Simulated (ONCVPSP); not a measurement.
Pseudopotential generation for Re: ONCV, PBE, fully relativistic.

ONCVPSP 4.0.1 was run on this input:

```
# ATOM AND REFERENCE CONFIGURATION
# atsym  z   nc   nv     iexc    psfile
  Re 75.00   11    3        4      upf
#
#   n    l    f
    1    0    2.00
    2    0    2.00
    2    1    6.00
    3    0    2.00
    3    1    6.00
    3    2   10.00
    4    0    2.00
    4    1    6.00
    4    2   10.00
    5    0    2.00
    5    1    6.00
    4    3   14.00
    5    2    5.00
    6    0    2.00
#
# PSEUDOPOTENTIAL AND OPTIMIZATION
# lmax
    3
#
#   l,   rc,      ep,       ncon, nbas, qcut
    0    2.00    0.00    3    6    2.80
    1    2.35    0.09    4    7    3.10
    2    2.30    0.00    3    8    7.00
    3    0.95    0.00    3    7   18.50
#
# LOCAL POTENTIAL
# lloc, lpopt,  rc(5),   dvloc0
    4    5    0.70    3.00
#
# VANDERBILT-KLEINMAN-BYLANDER PROJECTORs
# l, nproj, debl
    0    2    0.80
    1    2    2.60
    2    2    1.60
    3    2    3.80
#
# MODEL CORE CHARGE
# icmod, fcfact, rcfact
    3    4.50    1.80
#
# LOG DERIVATIVE ANALYSIS
# epsh1, epsh2, depsh
   -3.00    5.00    0.02
#
# OUTPUT GRID
# rlmax, drl
    6.00    0.01
#
# TEST CONFIGURATIONS
# ncnf
    4
# nvcnf
#   n    l    f
    3
    4    3   14.00
    5    2    5.00
    6    0    1.00
#
    3
    4    3   14.00
    5    2    5.00
    6    0    0.00
#
    3
    4    3   14.00
    5    2    4.00
    6    0    0.00
#
    3
    4    3   14.00
    5    2    4.00
    6    0    2.00
#
```

Command:

```bash
oncvpspr.x < Re.dat > Re.out
```

Resulting log (shortened: citation, most of the input echo, consistency checks and plot data are left out):

```
ONCVPSP  (Optimized Norm-Conservinng Vanderbilt PSeudopotential)
relativistic version 4.0.1

#   n    l    f        energy (Ha)
    1    0    2.00    -2.6299002D+03
    2    0    2.00    -4.5564182D+02
    2    1    6.00    -3.8301081D+02    -4.3592460D+02
    3    0    2.00    -1.0548095D+02
    3    1    6.00    -8.5202087D+01    -9.6693386D+01
    3    2   10.00    -6.7976370D+01    -7.0470292D+01
    4    0    2.00    -2.2011757D+01
    4    1    6.00    -1.5666826D+01    -1.8347455D+01
    4    2   10.00    -9.1630036D+00    -9.6581988D+00
    5    0    2.00    -3.1256052D+00
    5    1    6.00    -1.6154894D+00    -2.0189837D+00
    4    3   14.00    -1.5096687D+00    -1.6019635D+00
    5    2    5.00    -1.8479695D-01    -2.1721306D-01
    6    0    2.00    -2.1863365D-01

Reference configufation results
  iterations    27
  all-electron total energy (Ha)   -1.67177777D+04

Begin loop to  construct optimized pseudo wave functions
and semi-local pseudopoentials for all angular momenta

   Wellstate for l =  0  n =  7 kap= -1
     eigenvalue =   0.5814
     asymptotic potential =   1.0814
     half-point radius =  4.9346

Calculating optimized projector #   1

 for l=   0

    Fraction of norm inside rc  0.143725
    Optimizing pswf for qcut=   2.79 a_B^-1,  ecut=   3.90 Ha
    Residual kinetic energy error=  1.78D-03 Ha

    Energy error per electron        Cutoff
         Ha          eV             Ha
         0.01000     0.27211        2.20
         0.00100     0.02721       11.09
         0.00010     0.00272       25.92
         0.00001     0.00027       50.76

Calculating optimized projector #   2

 for l=   0

    Fraction of norm inside rc  0.132419
    Optimizing pswf for qcut=   2.79 a_B^-1,  ecut=   3.90 Ha
    Residual kinetic energy error=  3.27D-03 Ha

    Energy error per electron        Cutoff
         Ha          eV             Ha
         0.01000     0.27211        3.31
         0.00100     0.02721        4.81
         0.00010     0.00272       37.31
         0.00001     0.00027       45.01

   Wellstate for l =  1  n =  6 kap= -2
     eigenvalue =   0.0900
     asymptotic potential =   0.5900
     half-point radius =  4.6393

   Wellstate for l =  1  n =  8 kap= -2
     eigenvalue =   2.6900
     asymptotic potential =   3.1900
     half-point radius =  4.2166

Calculating optimized projector #   1

 for l=   1

    Fraction of norm inside rc  0.159301
    Optimizing pswf for qcut=   3.10 a_B^-1,  ecut=   4.82 Ha
    Residual kinetic energy error=  1.01D-02 Ha

    Energy error per electron        Cutoff
         Ha          eV             Ha
         0.01000     0.27211        4.81
         0.00100     0.02721       23.14
         0.00010     0.00272       28.02
         0.00001     0.00027       45.32

Calculating optimized projector #   2

 for l=   1

    Fraction of norm inside rc  0.154609
    Optimizing pswf for qcut=   3.10 a_B^-1,  ecut=   4.82 Ha
    Residual kinetic energy error=  2.77D-01 Ha

    Energy error per electron        Cutoff
         Ha          eV             Ha
         0.01000     0.27211        8.49
         0.00100     0.02721       25.34
         0.00010     0.00272       35.73
         0.00001     0.00027       45.95

   Wellstate for l =  1  n =  6 kap=  1
     eigenvalue =   0.0900

   Wellstate for l =  1  n =  8 kap=  1
     eigenvalue =   2.6426

Calculating optimized projector #   1

 for l=   1

    Fraction of norm inside rc  0.207581
    Optimizing pswf for qcut=   3.10 a_B^-1,  ecut=   4.82 Ha
    Residual kinetic energy error=  1.63D-03 Ha

    Energy error per electron        Cutoff
         Ha          eV             Ha
         0.01000     0.27211        1.35
         0.00100     0.02721       11.62
         0.00010     0.00272       25.44
         0.00001     0.00027       35.12

Calculating optimized projector #   2

 for l=   1

    Fraction of norm inside rc  0.157630
    Optimizing pswf for qcut=   3.10 a_B^-1,  ecut=   4.82 Ha
    Residual kinetic energy error=  1.12D-01 Ha

    Energy error per electron        Cutoff
         Ha          eV             Ha
         0.01000     0.27211       30.39
         0.00100     0.02721       37.17
         0.00010     0.00272       48.60
         0.00001     0.00027       73.15

   Wellstate for l =  2  n =  7 kap= -3
     eigenvalue =   1.4152
     asymptotic potential =   1.9152
     half-point radius =  4.8413

Calculating optimized projector #   1

 for l=   2

    Fraction of norm inside rc  0.717653
    Optimizing pswf for qcut=   6.99 a_B^-1,  ecut=  24.46 Ha
    Residual kinetic energy error=  1.65D-08 Ha

    Energy error per electron        Cutoff
         Ha          eV             Ha
         0.01000     0.27211       10.96
         0.00100     0.02721       14.44
         0.00010     0.00272       17.31
         0.00001     0.00027       19.64

Calculating optimized projector #   2

 for l=   2

    Fraction of norm inside rc  0.132013
    Optimizing pswf for qcut=   6.99 a_B^-1,  ecut=  24.46 Ha
    Residual kinetic energy error=  5.28D-08 Ha

    Energy error per electron        Cutoff
         Ha          eV             Ha
         0.01000     0.27211       11.05
         0.00100     0.02721       14.77
         0.00010     0.00272       17.88
         0.00001     0.00027       20.29

   Wellstate for l =  2  n =  7 kap=  2
     eigenvalue =   1.3828

Calculating optimized projector #   1

 for l=   2

    Fraction of norm inside rc  0.752923
    Optimizing pswf for qcut=   6.99 a_B^-1,  ecut=  24.46 Ha
    Residual kinetic energy error=  2.62D-08 Ha

    Energy error per electron        Cutoff
         Ha          eV             Ha
         0.01000     0.27211       11.43
         0.00100     0.02721       14.91
         0.00010     0.00272       17.76
         0.00001     0.00027       19.98

Calculating optimized projector #   2

 for l=   2

    Fraction of norm inside rc  0.135323
    Optimizing pswf for qcut=   6.99 a_B^-1,  ecut=  24.46 Ha
    Residual kinetic energy error=  8.62D-08 Ha

    Energy error per electron        Cutoff
         Ha          eV             Ha
         0.01000     0.27211       11.42
         0.00100     0.02721       15.14
         0.00010     0.00272       18.28
         0.00001     0.00027       20.67

   Wellstate for l =  3  n =  6 kap= -4
     eigenvalue =   2.2903
     asymptotic potential =   2.7903
     half-point radius =  3.4028

Calculating optimized projector #   1

 for l=   3

    Fraction of norm inside rc  0.895312
    Optimizing pswf for qcut=  18.49 a_B^-1,  ecut= 171.02 Ha
    Residual kinetic energy error=  9.39D-06 Ha

    Energy error per electron        Cutoff
         Ha          eV             Ha
         0.01000     0.27211      130.11
         0.00100     0.02721      145.30
         0.00010     0.00272      157.86
         0.00001     0.00027      170.61

Calculating optimized projector #   2

 for l=   3

    Fraction of norm inside rc  0.029052
    Optimizing pswf for qcut=  18.49 a_B^-1,  ecut= 171.02 Ha
    Residual kinetic energy error=  3.21D-06 Ha

    Energy error per electron        Cutoff
         Ha          eV             Ha
         0.01000     0.27211      113.46
         0.00100     0.02721      135.56
         0.00010     0.00272      151.78
         0.00001     0.00027      164.39

   Wellstate for l =  3  n =  6 kap=  3
     eigenvalue =   2.1980

Calculating optimized projector #   1

 for l=   3

    Fraction of norm inside rc  0.901511
    Optimizing pswf for qcut=  18.49 a_B^-1,  ecut= 171.02 Ha
    Residual kinetic energy error=  9.83D-06 Ha

    Energy error per electron        Cutoff
         Ha          eV             Ha
         0.01000     0.27211      130.42
         0.00100     0.02721      145.55
         0.00010     0.00272      158.07
         0.00001     0.00027      170.91

Calculating optimized projector #   2

 for l=   3

    Fraction of norm inside rc  0.028890
    Optimizing pswf for qcut=  18.49 a_B^-1,  ecut= 171.02 Ha
    Residual kinetic energy error=  3.43D-06 Ha

    Energy error per electron        Cutoff
         Ha          eV             Ha
         0.01000     0.27211      113.85
         0.00100     0.02721      135.92
         0.00010     0.00272      152.12
         0.00001     0.00027      164.73

Construct Vanderbilt / Kleinmman-Bylander projectors

B matrix Hermiticity error, ll=  0  kap= -1
   1   2    4.0641D-05

  Orthonormal projector coefficients  3.0086E+01  4.1332E+00

B matrix Hermiticity error, ll=  1  kap= -2
   1   2   -1.5228D-04

  Orthonormal projector coefficients  2.0568E+01  2.6269E+00

B matrix Hermiticity error, ll=  1  kap=  1
   1   2   -1.6289D-04

  Orthonormal projector coefficients  1.4122E+01  1.6469E+00

B matrix Hermiticity error, ll=  2  kap= -3
   1   2   -1.3330D-04

  Orthonormal projector coefficients  1.5574E+01  1.5681E+00

B matrix Hermiticity error, ll=  2  kap=  2
   1   2   -1.4054D-04

  Orthonormal projector coefficients  3.1772E+01  2.8091E+00

B matrix Hermiticity error, ll=  3  kap= -4
   1   2   -8.9130D-04

  Orthonormal projector coefficients -2.3168E+01 -8.2151E+00

B matrix Hermiticity error, ll=  3  kap=  3
   1   2   -9.1440D-04

  Orthonormal projector coefficients -2.3414E+01 -8.3511E+00

 Orthonormal scalar projector coefficients, l =  1
  1.6813E+01  2.6737E+00  1.2281E+00  4.7577E-03

 Orthonormal spin-orbit projector coefficients, l =  1
  9.8748E+00 -5.2615E+00  3.8908E-01 -5.1972E-02

 Orthonormal scalar projector coefficients, l =  2
  2.1762E+01  2.3432E+00  1.2545E-02  1.9915E-05

 Orthonormal spin-orbit projector coefficients, l =  2
 -7.0646E+00  7.4145E-02  1.5564E-02 -6.9451E-04

 Orthonormal scalar projector coefficients, l =  3
 -2.3274E+01 -8.2734E+00 -2.1602E-06 -4.5720E-07

 Orthonormal spin-orbit projector coefficients, l =  3
  7.0769E-02  3.8666E-02 -2.3722E-04 -3.2552E-05

Model core correction analysis
  based on d2Exc/dn_idn_j

d2excae - all-electron derivatives

   -2.320112D-02   -2.443854D-03   -7.465260D-04
   -2.443844D-03   -1.487160D-02   -9.889930D-03
   -7.465231D-04   -9.889094D-03   -1.980888D-02

d2excps - pseudofunction derivatives with no core correction

   -5.151824D-02   -4.548005D-03   -3.199008D-04
   -4.547843D-03   -2.634573D-02   -1.407642D-02
   -3.198881D-04   -1.407451D-02   -2.465852D-02

rms 2nd derivative error    1.054776E-02

rmatch, rhocmatch    1.5536    1.5796

Teter function model core charge with specified parameters

d2excps - pseudofunction derivatives with core correction

   -4.861832D-02   -3.302702D-03   -2.513558D-04
   -3.302703D-03   -1.411569D-02   -8.625851D-03
   -2.513556D-04   -8.625731D-03   -1.705035D-02

rms 2nd derivative error    8.559431E-03

Pseudoatom total energy -223.156173

Diagnostic tests using Vanderbilt-Kleinman-Bylander pseudopotentials
  relativistic with J = L +/- 1/2 projectors

   l  kap   rcore       rmatch      e in        delta e    norm test   slope test

   0  -1   2.0093245   2.0703319  -0.2186336  -0.0000347   0.9999124   1.0002449
run_diag_r: lschvkbbe ERROR   2   0  -1  60  5.81366347E-01  4.73229712E-01
   0  -1   2.0093245   2.0703319   0.5813663  -0.1081366   0.0367758   0.0578337

   1  -2   2.3615414   2.4332429   0.0900000   0.0000044   1.0002251   1.0002251
   1   1   2.3615414   2.4332429   0.0425833   0.0000035   1.0000623   1.0000623
run_diag_r: lschvkbbe ERROR   2   1  -2  60  2.68999999E+00  2.37099999E+00
   1  -2   2.3615414   2.4332429   2.6900000  -0.3190000   0.9403094   1.0866623
   1   1   2.3615414   2.4332429   2.6237664   0.0000018   0.9998293   0.9998293

   2  -3   2.3057044   2.3757106  -0.1847969  -0.0000034   1.0000546   1.0000613
   2   2   2.3057044   2.3757106  -0.2172131  -0.0000012   1.0000606   1.0000517
   2  -3   2.3057044   2.3757106   1.4152030   0.0000210   1.0002035   1.0002035
   2   2   2.3057044   2.3757106   1.4019604   0.0000228   1.0002037   1.0002037

   3  -4   0.9512671   0.9801497  -1.5096687  -0.0001112   1.0004713   1.0005536
   3   3   0.9512671   0.9801497  -1.6019635  -0.0000348   1.0005420   1.0004586
   3  -4   0.9512671   0.9801497   2.2903313   0.0000583   1.0008427   1.0008427
   3   3   0.9512671   0.9801497   2.2853570   0.0001259   1.0008212   1.0008212

Diagnostic tests using Vanderbilt-Kleinman-Bylander pseudopotentials
  relativistic with scalar and spin-orbit non-local projectors

   l  kap   rcore       rmatch      e in        delta e    norm test   slope test

   0  -1   2.0093245   2.0703319  -0.2186336  -0.0000347   0.9999124   1.0002449
run_diag_r: lschvkbbe ERROR   2   0  -1  60  5.81366347E-01  4.73229712E-01
   0  -1   2.0093245   2.0703319   0.5813663  -0.1081366   0.0367758   0.0578337

   1  -2   2.3615414   2.4332429   0.0900000  -0.0000327   1.0002051   1.0002051
   1   1   2.3615414   2.4332429   0.0425833  -0.0000144   1.0000703   1.0000703
run_diag_r: lschvkbbe ERROR   2   1  -2  60  2.68999999E+00  2.37099999E+00
   1  -2   2.3615414   2.4332429   2.6900000  -0.3190000   0.9403284   1.0866592
   1   1   2.3615414   2.4332429   2.6237664  -0.0000780   0.9999660   0.9999660

   2  -3   2.3057044   2.3757106  -0.1847969  -0.0038068   1.0023843   0.9900310
   2   2   2.3057044   2.3757106  -0.2172131  -0.0042960   1.0027468   0.9910551
   2  -3   2.3057044   2.3757106   1.4152030  -0.0033876   0.9981643   0.9981643
   2   2   2.3057044   2.3757106   1.4019604  -0.0029294   0.9983835   0.9983835

   3  -4   0.9512671   0.9801497  -1.5096687  -0.0001050   1.0004723   1.0005562
   3   3   0.9512671   0.9801497  -1.6019635  -0.0000426   1.0005407   1.0004554
   3  -4   0.9512671   0.9801497   2.2903313   0.0000586   1.0008424   1.0008424
   3   3   0.9512671   0.9801497   2.2853570   0.0001256   1.0008216   1.0008216

Ghost test for J = L + 1/2

 Testing for bound ghosts
   n   l    E NL Schr. Eq   E Basis Diag.   E Cutoff

       0                       -9.792266     45.82  WARNING - GHOST(-)
       0                       -2.950460     45.82  WARNING - GHOST(-)
   1   0       -0.218668       -0.204189     45.82

       1                       -1.040631     39.35  WARNING - GHOST(-)
       1                       -0.704570     39.35  WARNING - GHOST(-)
   2   1       -0.043693       -0.008664     39.35

   3   2       -0.184800       -0.184028     64.87

   4   3       -1.509780       -1.509232    328.25

 Testing for highly-localized positive-energy ghosts
       l    <radius>/rc     E Basis Diag.   E Cutoff

       2        0.532919       13.014612     64.87  WARNING - GHOST(+)

Ghost test for J = L - 1/2

 Testing for bound ghosts
   n   l    E NL Schr. Eq   E Basis Diag.   E Cutoff

       0                       -9.792266     45.82  WARNING - GHOST(-)
       0                       -2.950460     45.82  WARNING - GHOST(-)
   1   0       -0.218668       -0.204189     45.82

       1                      -11.185365     39.35  WARNING - GHOST(-)
       1                       -0.039051     39.35  WARNING - GHOST(-)

   3   2       -0.217214       -0.216711     64.87

   4   3       -1.601998       -1.601528    328.25

 Testing for highly-localized positive-energy ghosts
       l    <radius>/rc     E Basis Diag.   E Cutoff

       1        0.401948        2.317461     39.35  WARNING - GHOST(+)

       2        0.798086       31.633044     64.87  WARNING - GHOST(+)

Test configuration 0

   n   l kap    f        eae           eps        diff
   1   0  -1  2.0000-2629.90017074
   2   0  -1  2.0000 -455.64181703
   2   1  -2  4.0000 -383.01080577
   2   1   1  2.0000 -435.92460380
   3   0  -1  2.0000 -105.48095095
   3   1  -2  4.0000  -85.20208671
   3   1   1  2.0000  -96.69338618
   3   2  -3  6.0000  -67.97636958
   3   2   2  4.0000  -70.47029181
   4   0  -1  2.0000  -22.01175695
   4   1  -2  4.0000  -15.66682570
   4   1   1  2.0000  -18.34745525
   4   2  -3  6.0000   -9.16300359
   4   2   2  4.0000   -9.65819880
   5   0  -1  2.0000   -3.12560519
   5   1  -2  4.0000   -1.61548941
   5   1   1  2.0000   -2.01898366
   4   3  -4  8.0000   -1.50966872   -1.50977987   -1.11E-04
   4   3   3  6.0000   -1.60196348   -1.60199826   -3.48E-05
   5   2  -3  3.0000   -0.18479695   -0.18480037   -3.42E-06
   5   2   2  2.0000   -0.21721306   -0.21721421   -1.16E-06
   6   0  -1  2.0000   -0.21863365   -0.21866837   -3.47E-05

    Total energies and differences
      AE_ref= -1.67177777E+04  AE_tst= -1.67177777E+04  dif=  0.00E+00
      PS_ref= -2.23156173E+02  PS_tst= -2.23156173E+02  dif= -2.84E-14
      PSP excitation error=  2.84E-14

Test configuration 1

   n   l kap    f        eae           eps        diff
   1   0  -1  2.0000-2630.18740012
   2   0  -1  2.0000 -455.92659401
   2   1  -2  4.0000 -383.29560705
   2   1   1  2.0000 -436.20957303
   3   0  -1  2.0000 -105.76593565
   3   1  -2  4.0000  -85.48707687
   3   1   1  2.0000  -96.97836946
   3   2  -3  6.0000  -68.26120397
   3   2   2  4.0000  -70.75511412
   4   0  -1  2.0000  -22.29687631
   4   1  -2  4.0000  -15.95188982
   4   1   1  2.0000  -18.63255502
   4   2  -3  6.0000   -9.44794486
   4   2   2  4.0000   -9.94315975
   5   0  -1  2.0000   -3.41095694
   5   1  -2  4.0000   -1.90197157
   5   1   1  2.0000   -2.30496917
   4   3  -4  8.0000   -1.79457904   -1.79293069    1.65E-03
   4   3   3  6.0000   -1.88687311   -1.88510849    1.76E-03
   5   2  -3  3.0000   -0.46217157   -0.46713205   -4.96E-03
   5   2   2  2.0000   -0.49628844   -0.50100535   -4.72E-03
   6   0  -1  1.0000   -0.46613113   -0.47472514   -8.59E-03

    Total energies and differences
      AE_ref= -1.67177777E+04  AE_tst= -1.67174376E+04  dif=  3.40E-01
      PS_ref= -2.23156173E+02  PS_tst= -2.22812305E+02  dif=  3.44E-01
      PSP excitation error= -3.75E-03

Test configuration 2

   n   l kap    f        eae           eps        diff
   1   0  -1  2.0000-2630.51614249
   2   0  -1  2.0000 -456.25204480
   2   1  -2  4.0000 -383.62109698
   2   1   1  2.0000 -436.53529949
   3   0  -1  2.0000 -106.09130818
   3   1  -2  4.0000  -85.81245136
   3   1   1  2.0000  -97.30375919
   3   2  -3  6.0000  -68.58642458
   3   2   2  4.0000  -71.08032928
   4   0  -1  2.0000  -22.62232054
   4   1  -2  4.0000  -16.27726264
   4   1   1  2.0000  -18.95797500
   4   2  -3  6.0000   -9.77315248
   4   2   2  4.0000  -10.26839518
   5   0  -1  2.0000   -3.73567533
   5   1  -2  4.0000   -2.22662550
   5   1   1  2.0000   -2.62979011
   4   3  -4  8.0000   -2.11959568   -2.11696861    2.63E-03
   4   3   3  6.0000   -2.21190254   -2.20910460    2.80E-03
   5   2  -3  3.0000   -0.77242771   -0.78571772   -1.33E-02
   5   2   2  2.0000   -0.80855870   -0.82127148   -1.27E-02
   6   0  -1  0.0000   -0.73727309   -0.73727309    0.00E+00

    Total energies and differences
      AE_ref= -1.67177777E+04  AE_tst= -1.67168376E+04  dif=  9.40E-01
      PS_ref= -2.23156173E+02  PS_tst= -2.22197082E+02  dif=  9.59E-01
      PSP excitation error= -1.90E-02

Test configuration 3

   n   l kap    f        eae           eps        diff
   1   0  -1  2.0000-2631.00835033
   2   0  -1  2.0000 -456.74622550
   2   1  -2  4.0000 -384.11530566
   2   1   1  2.0000 -437.02945397
   3   0  -1  2.0000 -106.58279466
   3   1  -2  4.0000  -86.30389687
   3   1   1  2.0000  -97.79538014
   3   2  -3  6.0000  -69.07838120
   3   2   2  4.0000  -71.57237119
   4   0  -1  2.0000  -23.11297611
   4   1  -2  4.0000  -16.76798903
   4   1   1  2.0000  -19.44866172
   4   2  -3  6.0000  -10.26397257
   4   2   2  4.0000  -10.75920917
   5   0  -1  2.0000   -4.21858829
   5   1  -2  4.0000   -2.69732188
   5   1   1  2.0000   -3.10692155
   4   3  -4  8.0000   -2.60935309   -2.62429844   -1.49E-02
   4   3   3  6.0000   -2.70175861   -2.71657229   -1.48E-02
   5   2  -3  2.4000   -1.19776616   -1.22158221   -2.38E-02
   5   2   2  1.6000   -1.23854397   -1.26176787   -2.32E-02
   6   0  -1  0.0000   -1.08009463   -1.08009463    0.00E+00

    Total energies and differences
      AE_ref= -1.67177777E+04  AE_tst= -1.67158410E+04  dif=  1.94E+00
      PS_ref= -2.23156173E+02  PS_tst= -2.21182502E+02  dif=  1.97E+00
      PSP excitation error= -3.70E-02

Test configuration 4

   n   l kap    f        eae           eps        diff
   1   0  -1  2.0000-2630.29265400
   2   0  -1  2.0000 -456.03719959
   2   1  -2  4.0000 -383.40617324
   2   1   1  2.0000 -436.31980596
   3   0  -1  2.0000 -105.87496682
   3   1  -2  4.0000  -85.59608046
   3   1   1  2.0000  -97.08746029
   3   2  -3  6.0000  -68.37071861
   3   2   2  4.0000  -70.86468811
   4   0  -1  2.0000  -22.40541740
   4   1  -2  4.0000  -16.06058847
   4   1   1  2.0000  -18.74114883
   4   2  -3  6.0000   -9.55692603
   4   2   2  4.0000  -10.05209517
   5   0  -1  2.0000   -3.51553160
   5   1  -2  4.0000   -1.99760341
   5   1   1  2.0000   -2.40522532
   4   3  -4  8.0000   -1.90312300   -1.92065586   -1.75E-02
   4   3   3  6.0000   -1.99546584   -2.01298435   -1.75E-02
   5   2  -3  2.4000   -0.53107085   -0.53812513   -7.05E-03
   5   2   2  1.6000   -0.56776050   -0.57495483   -7.19E-03
   6   0  -1  2.0000   -0.50256789   -0.50676060   -4.19E-03

    Total energies and differences
      AE_ref= -1.67177777E+04  AE_tst= -1.67174114E+04  dif=  3.66E-01
      PS_ref= -2.23156173E+02  PS_tst= -2.22786855E+02  dif=  3.69E-01
      PSP excitation error= -3.10E-03
```

Note: ghosts flagged at negative energy: s at -266.5 eV, s at -80.3 eV, p3/2 at -28.3 eV, p3/2 at -19.2 eV, p1/2 at -304.4 eV (a further GHOST(-) flag falls on a real empty level of the atom); GHOST(+) flagged for p1/2 at 63.1 eV, d5/2 at 354.1 eV. A true bound ghost makes a file unfit for plane-wave use.

The run took about 10 s on one core of a shared server CPU.
